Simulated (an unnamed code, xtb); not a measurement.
Breaking the Ge1–H4 bond in GeH4O2 (SMILES [OH][GeH2][OH]) (multiplicity 1 held, fragments rigid). Energies count from the point at 1.534 Å.
Geometry at that point (charge 0, multiplicity 1):
```xyz
7

Ge     0.3388    -0.0657     0.0076
O     -0.4294     1.4326     0.6050
O     -0.9067    -1.1736    -0.6349
H      1.0267    -0.6379     1.2533
H      1.2437     0.1980    -1.2024
H     -0.8834     1.9237    -0.0877
H     -1.5407    -1.4539     0.0334
```

Restricted levels (R-, RO-) in cc, def2 and unpolarised 6-31G sets keep to the state of the molecule at rest. Unrestricted levels (U-) break spin symmetry where that is lower. Active spaces are followed from a long bond inwards. Levels need not reach the same state.

Cores are frozen in the correlated methods. Filled d and f shells under p-block atoms count as core.

Programs: unnamed code (Gaussian basis) for Hartree–Fock, density functionals and correlated methods; xtb for the GFN methods. Values without a source in brackets are computed. The GFN methods have no spin term and hold the electronic entropy of 300 K.

```tsv
level	energy at R = 4.908 Å (kJ/mol)
GFN2-xTB	380.0
R-MP2/cc-pVDZ	(withheld)
U-MP2/cc-pVDZ	357.3
U-CCSD/cc-pVDZ	369.8
R-CCSD(T)/cc-pVDZ	330.7
U-CCSD(T)/cc-pVDZ	369.4
CASSCF(2,2)/cc-pVDZ	(withheld)
SC-NEVPT2 on CASSCF(2,2)/cc-pVDZ	354.1
FIC-MRCISD+Q on CASSCF(2,2)/cc-pVDZ	371.4
```

At this long bond R-CCSD(T) (330.7 kJ/mol) falls well below U-CCSD(T) (369.4) and FIC-MRCISD+Q (371.4): this is a failure of coupled cluster on a closed-shell reference as the bond breaks, not the bond's true energy.

### Question
Some entries are withheld; supply them.

### Answer

- R-MP2/cc-pVDZ, energy at R = 4.908 Å (kJ/mol): 478.9
- CASSCF(2,2)/cc-pVDZ, energy at R = 4.908 Å (kJ/mol): 343.8

Doubts at one or more of the structures used: a restricted determinant that unrestricted orbitals would lower (R-MP2/cc-pVDZ, R-CCSD(T)/cc-pVDZ); a spin-contaminated determinant (U-MP2/cc-pVDZ, U-CCSD/cc-pVDZ, U-CCSD(T)/cc-pVDZ); other coupled-cluster roots lie near (R-CCSD(T)/cc-pVDZ); T1 above 0.05 (R-CCSD(T)/cc-pVDZ).

The unnamed code is a quantum-chemistry and plane-wave program.
